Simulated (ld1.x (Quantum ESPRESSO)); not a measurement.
# PBEsol TM semilocal dataset for americium (Am), scalar-relativistic all-electron reference.

americium (Am), norm-conserving Troullier–Martins (semilocal form), made with ld1.x (Quantum ESPRESSO) 7.5 (PBEsol, scalar-relativistic). Core [Xe] 4f14 5d10 5f6, reference 6s2 6p6 6d1 7s2 7p0. Waves: 6s (bound): rc 2.05 bohr; 6d (bound): rc 4.10 bohr; 6p (bound): rc 2.05 bohr. Local part: the p channel. Core correction: a·sin(br)/r model core inside 1.70 bohr.

Occupied shells without a wave of their own: 7s. They enter only through the test configuration that unscreens the potential, and ld1.x also counts them in the model core charge.

Results:

```json
{
 "Cutoffs needed": "45 Ry and 60 Ry (the cutoffs (Ry, on a coarse ladder) from which the occupation-weighted sum of valence levels, in a spherical-Bessel basis at the reference potential, stays within 10 and 1 mRy of its value at 400 Ry)",
 "Ghost test": "no extra level below or beside the all-electron valence levels (s, d, p tested); the semilocal form is local in each channel, so this says nothing of the separable form that plane-wave codes build from it (spherical-Bessel basis up to 400 Ry, 20 bohr box)",
 "Configuration tests": "2 of 7 tests not solved or not reliable; not counted: 6s2 6p6 6d1 7s0 7p2 (an occupied level unbound or not found, printed error -22.5 eV); 6s2 6p6 6d0 7s2 7p1 (solver errors, printed error -826 eV)"
}
```

The potential misses its own reference levels by up to 1.0 eV, so it is not fit for use. ld1.x takes every shell without a wave as core, so the model core holds the 7s electrons as well and exchange and correlation see them twice. This cancels in the reference configuration, but the file is broken for other ones, and its errors say nothing about a proper core correction.

Generation and tests took about 4.1 s on one core of a shared server CPU.
